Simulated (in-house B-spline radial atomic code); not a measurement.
Ionisation energies with and without relativity, with size and susceptibility from the Dirac run. Dirac energy differences include first-order Breit, QED and recoil terms. NIST's values go from ground level to ground level; the uncertainty of those that are theory runs from under 0.1 % in few-electron ions to several per cent in heavy many-electron ones. Computed with a radial B-spline atomic code at the basis-set limit: non-relativistic Hartree-Fock and Dirac-Hartree-Fock, averages of the configuration (point nuclei without relativity, finite nuclei with it).

```csv
ion,configuration,configuration after,ionisation non-relativistic (eV),ionisation Dirac Breit and QED (eV),tabulated value (eV),tabulated kind,radius at density 0.001 (bohr),diamagnetic susceptibility (10⁻⁶ cm³/mol)
At4+,[Xe] 4f14 5d10 6s2 6p1,[Xe] 4f14 5d10 6s2,45.53,46.79,50.39,semi-empirical,3.507,-31.923
Rn4+,[Xe] 4f14 5d10 6s2 6p2,[Xe] 4f14 5d10 6s2 6p1,48.14,49.49,52.9,tabulated theory,3.576,-33.664
Fr4+,[Xe] 4f14 5d10 6s2 6p3,[Xe] 4f14 5d10 6s2 6p2,50.77,52.22,50,tabulated theory,3.59,-35.054
Ra4+,[Xe] 4f14 5d10 6s2 6p4,[Xe] 4f14 5d10 6s2 6p3,53.42,54.98,52.9,tabulated theory,3.576,-36.16
Ac4+,[Xe] 4f14 5d10 6s2 6p5,[Xe] 4f14 5d10 6s2 6p4,56.09,57.77,55,tabulated theory,3.548,-37.039
Th4+,[Xe] 4f14 5d10 6s2 6p6,[Xe] 4f14 5d10 6s2 6p5,58.79,60.60,58,tabulated theory,3.511,-37.73
Pa4+,[Rn] 5f1,[Xe] 4f14 5d10 6s2 6p6,50.34,42.76,44.3,tabulated theory,3.477,-37.735
```

Run times: 28 timed runs behind this took 0.09 to 1.9 s of wall time each (median 0.74 s), on one thread (processor not recorded).
